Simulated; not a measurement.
A run on `C[O][Zn][NH2]` with other settings.

```yaml
crystal:
  periodic: [false, false, false]
  atoms:
    - {symbol: C, position_ang: [0.284240, 1.917008, 0.137099]}
    - {symbol: O, position_ang: [0.548212, 0.710748, 0.792967]}
    - {symbol: Zn, position_ang: [0.056255, -0.900115, 0.254107]}
    - {symbol: N, position_ang: [-0.326358, -2.637085, -0.079509]}
    - {symbol: H, position_ang: [0.726041, 1.962764, -0.868483]}
    - {symbol: H, position_ang: [0.718460, 2.737570, 0.720006]}
    - {symbol: H, position_ang: [-0.790919, 2.122685, 0.036377]}
    - {symbol: H, position_ang: [0.091110, -3.031151, -0.911583]}
    - {symbol: H, position_ang: [-1.307041, -2.882424, -0.080991]}
basis:
  gaussian: {orbitals: def2-TZVPD, point_charges: [{charge: -1.00, position_ang: [4.607, -0.887, -0.253]}]}
hamiltonian: {xc: {name: B97M-V}}
```

```sh
$ dft run in.yaml --threads 4 --pin off --events-out ev --progress --plain --max-ram 10444MiB
```

Output, abridged:

```
Functional definition: B97M-V
1256 factors; their error is unknown
mean field evaluation 1: about -53049.5697 eV, gradient 9.7e1 eV
mean field evaluation 2: about -52948.2202 eV, gradient 2.2e2 eV
mean field evaluation 4: about -53065.4192 eV, gradient 3.0e1 eV
mean field evaluation 8: about -53067.1019 eV, gradient 3.3e-1 eV
mean field evaluation 16: about -53067.0486 eV, gradient 2.1e-4 eV
mean field -53067.04863524 eV, -1950.1780672077 hartree, gradient 3.5e-5 eV, S^2 0.000000; 0 other end points of the search recorded, 0 dependent functions left out
reference -53067.04873333 eV, -1950.1780708122 hartree; 28, 28 occupied and 182, 182 virtual orbitals, 1256 factors
Total energy: -53067.04873333 eV, -1950.1780708122 hartree
```

It took 2.9 s on 4 threads of an AMD EPYC 9R45 on a shared host, with 0.42 GiB of host memory at the peak.
